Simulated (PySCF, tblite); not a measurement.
Isomers of C4H11FSi2. Level: GFN2-xTB in tblite, geometry and Hessian alike; calculated harmonic values, unscaled, isolated species. Against measured fundamentals such values can be off by several per cent, at times by over 20. Modes of hydrogen on silicon can be 10 to 20 % off. One conformer each.

Electronic energies: PBE0/pcSseg-1 single points on the GFN2-xTB geometries (PySCF, gas phase).

```json
{"SMILES": "C[C@@H]1[SiH2]C[Si@H]1CF", "electronic energy, lowest = 0 (kcal/mol)": "29.6"}
{"SMILES": "C=CCC[SiH2][SiH2]F", "electronic energy, lowest = 0 (kcal/mol)": "9.7"}
{"SMILES": "C=C(F)C[Si@@H](C)[SiH3]", "electronic energy, lowest = 0 (kcal/mol)": "32.8"}
{"SMILES": "F[Si@@H]1CC[C@@H]1C[SiH3]", "electronic energy, lowest = 0 (kcal/mol)": "0.0"}
{"SMILES": "F[C@@H]1C[SiH2][C@H]([SiH3])C1", "electronic energy, lowest = 0 (kcal/mol)": "21.0"}
{"SMILES": "FC/C=C/[SiH2]C[SiH3]", "electronic energy, lowest = 0 (kcal/mol)": "39.6"}
{"SMILES": "CC[C@@H]1[SiH2][SiH2][C@H]1F", "electronic energy, lowest = 0 (kcal/mol)": "41.8"}
```

How do GFN2-xTB zero-point energies change the relative energies?

| SMILES | ZPE (kcal/mol) | of it from modes above 1550 cm⁻¹ | electronic (kcal/mol) | with ZPE, lowest = 0 (kcal/mol) | lowest mode (cm⁻¹) | rings |
| --- | --- | --- | --- | --- | --- | --- |
| F[Si@@H]1CC[C@@H]1C[SiH3] | 84.3 | 42.9 | 0.0 | 0.0 | 34 | 1 |
| C=CCC[SiH2][SiH2]F | 83.0 | 45.4 | 9.7 | 8.4 | 22 | 0 |
| F[C@@H]1C[SiH2][C@H]([SiH3])C1 | 83.1 | 41.6 | 21.0 | 19.7 | 76 | 1 |
| C[C@@H]1[SiH2]C[Si@H]1CF | 84.5 | 43.9 | 29.6 | 29.8 | 26 | 1 |
| C=C(F)C[Si@@H](C)[SiH3] | 81.5 | 45.7 | 32.8 | 30.0 | 24 | 0 |
| FC/C=C/[SiH2]C[SiH3] | 80.4 | 43.9 | 39.6 | 35.6 | 28 | 0 |
| CC[C@@H]1[SiH2][SiH2][C@H]1F | 84.0 | 42.4 | 41.8 | 41.6 | 54 | 1 |

The zero-point energies span 4.1 kcal/mol, from `FC/C=C/[SiH2]C[SiH3]` to `C[C@@H]1[SiH2]C[Si@H]1CF`. The order is unchanged.

And how do the electronic energies of GFN2-xTB itself compare?

`F[Si@@H]1CC[C@@H]1C[SiH3]` 0.0; `C=CCC[SiH2][SiH2]F` 7.7; `F[C@@H]1C[SiH2][C@H]([SiH3])C1` 21.0; `C[C@@H]1[SiH2]C[Si@H]1CF` 52.9; `C=C(F)C[Si@@H](C)[SiH3]` 49.1; `FC/C=C/[SiH2]C[SiH3]` 49.8; `CC[C@@H]1[SiH2][SiH2][C@H]1F` 43.2 kcal/mol, lowest = 0. Against the energies above, taken from the same isomer `F[Si@@H]1CC[C@@H]1C[SiH3]`, the largest difference is 23.3 kcal/mol.

What do entropy and thermal enthalpy add at 298.15 K and 1 bar (rigid rotor, harmonic oscillator, one conformer each)?

| SMILES | point group | symmetry number | S (cal/(mol K)) | H − H(0) (kcal/mol) | ZPE + H − H(0) − TS (kcal/mol) |
| --- | --- | --- | --- | --- | --- |
| F[Si@@H]1CC[C@@H]1C[SiH3] | C1 | 1 | 99.1 | 6.87 | 61.7 |
| F[C@@H]1C[SiH2][C@H]([SiH3])C1 | C1 | 1 | 93.8 | 6.49 | 61.6 |
| C[C@@H]1[SiH2]C[Si@H]1CF | C1 | 1 | 101.0 | 7.13 | 61.5 |
| FC/C=C/[SiH2]C[SiH3] | C1 | 1 | 105.6 | 7.59 | 56.5 |
| CC[C@@H]1[SiH2][SiH2][C@H]1F | C1 | 1 | 96.3 | 6.87 | 62.2 |

Not tabulated: `C=CCC[SiH2][SiH2]F` (lowest mode only 22 cm⁻¹); `C=C(F)C[Si@@H](C)[SiH3]` (lowest mode only 24 cm⁻¹).

Wall-clock times with 18 atoms in the input: PBE0/pcSseg-1 NMR shielding in PySCF (7 runs), 37 to 68 s each. They ran on one thread of Arm Neoverse N1 or Arm Neoverse V1. The times give a sense of scale. The hosts were shared with other jobs, which can slow a run.
